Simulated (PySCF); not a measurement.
A series of related molecules.

All values: CAM-B3LYP/def2-SVPD (PySCF) at GFN2-xTB geometries, gas phase, one conformer each. Core orbitals are frozen in the response; Δα² is half the sum of the squared differences of the principal polarisabilities.

(1) Rank by HOMO energy, lowest first.
A. `[Si@]1(C#C)(F)[SiH2]C(C#C)=C1`
B. `C#C[Si@]1(F)C=C(C#N)[SiH2]1`
C. `F[Si@@]1(C#C)C=C[SiH2]1`

(2) Rank by polarisability anisotropy Δα, lowest first.
A. `[CH:1]#[C:2][Si@:3]1([F:4])[CH:5]=[C:6]([CH2:7][F:8])[SiH2:9]1` with C5–C6–C7–F8 -169°
B. `C#C[Si@]1(F)C=C[SiH2]1`
C. `C#C[Si@]1(F)C=C(C#N)[SiH2]1`
D. `C#CC1=C[Si@@](F)(C#C)[SiH2]1`
E. `[H]/[N:8]=[CH:7]/[C:6]1=[CH:5][Si@@:3]([C:2]#[CH:1])([F:4])[SiH2:9]1` with C5–C6–C7–N8 -179°
F. `[CH:1]#[C:2][Si@:3]1([F:4])[CH:5]=[C:6]([CH2:7][Cl:8])[SiH2:9]1` with C5–C6–C7–Cl8 -127°

## Answers

(1) B (-9.73 eV), C (-9.17 eV), A (-8.81 eV).

(2) B (6.64 Å³), A (7.72 Å³), F (7.96 Å³), C (9.75 Å³), E (10.44 Å³), D (11.79 Å³).

All values together:

| SMILES | change | formula | μ (D) | HOMO (eV) | LUMO (eV) | α (Å³) | Δα (Å³) | electrons | α per electron (Å³) |
| --- | --- | --- | --- | --- | --- | --- | --- | --- | --- |
| C#C[Si@]1(F)C=C[SiH2]1 | parent | C4H5FSi2 | 1.99 | -9.17 | -0.04 | 14.01 | 6.64 | 66 | 0.212 |
| C#C[Si@]1(F)C=C(CCl)[SiH2]1 | H on C replaced by CH2Cl | C5H6ClFSi2 | 0.69 | -9.24 | -0.28 | 18.04 | 7.96 | 90 | 0.200 |
| [H]/N=C/C1=C[Si@](F)(C#C)[SiH2]1 | H on C replaced by CH=NH | C5H6FNSi2 | 2.50 | -9.12 | -0.89 | 17.43 | 10.44 | 80 | 0.218 |
| C#C[Si@]1(F)C=C(C#N)[SiH2]1 | H on C replaced by CN | C5H4FNSi2 | 4.05 | -9.73 | -1.28 | 16.61 | 9.75 | 78 | 0.213 |
| C#CC1=C[Si@@](F)(C#C)[SiH2]1 | H on C replaced by ethynyl | C6H5FSi2 | 1.88 | -8.81 | -0.73 | 18.09 | 11.79 | 78 | 0.232 |
| C#C[Si@]1(F)C=C(CF)[SiH2]1 | H on C replaced by CH2F | C5H6F2Si2 | 1.71 | -9.25 | -0.13 | 16.03 | 7.72 | 82 | 0.196 |

Conformers: `[CH:1]#[C:2][Si@:3]1([F:4])[CH:5]=[C:6]([CH2:7][Cl:8])[SiH2:9]1` with C5–C6–C7–Cl8 -127°; `[H]/[N:8]=[CH:7]/[C:6]1=[CH:5][Si@@:3]([C:2]#[CH:1])([F:4])[SiH2:9]1` with C5–C6–C7–N8 -179°; `[CH:1]#[C:2][Si@:3]1([F:4])[CH:5]=[C:6]([CH2:7][F:8])[SiH2:9]1` with C5–C6–C7–F8 -169°.

Q: Give the shifts from the parent, `C#C[Si@]1(F)C=C[SiH2]1`.

A: 
```
                          SMILES  change in μ (D)  change in HOMO (eV)  change in LUMO (eV)  change in mean α (Å³)
     C#C[Si@]1(F)C=C(CCl)[SiH2]1            -1.30                -0.07                -0.24                  +4.03
[H]/N=C/C1=C[Si@](F)(C#C)[SiH2]1            +0.51                +0.05                -0.85                  +3.42
     C#C[Si@]1(F)C=C(C#N)[SiH2]1            +2.06                -0.56                -1.24                  +2.60
    C#CC1=C[Si@@](F)(C#C)[SiH2]1            -0.11                +0.36                -0.69                  +4.08
      C#C[Si@]1(F)C=C(CF)[SiH2]1            -0.28                -0.08                -0.09                  +2.02
```

Q: How closely does the mean polarisability follow the number of electrons in this set?

A: The correlation coefficient is 0.78; α per electron runs from 0.196 to 0.232 Å³.

Cost: 6 timed runs behind this (TDDFT CAM-B3LYP/def2-SVPD; inputs of 12 to 15 atoms) needed 60 s to 2.6 min of wall time each (median 2.1 min), on one thread of AMD EPYC or Arm Neoverse N1. The hosts were shared with other jobs, which can slow a run.
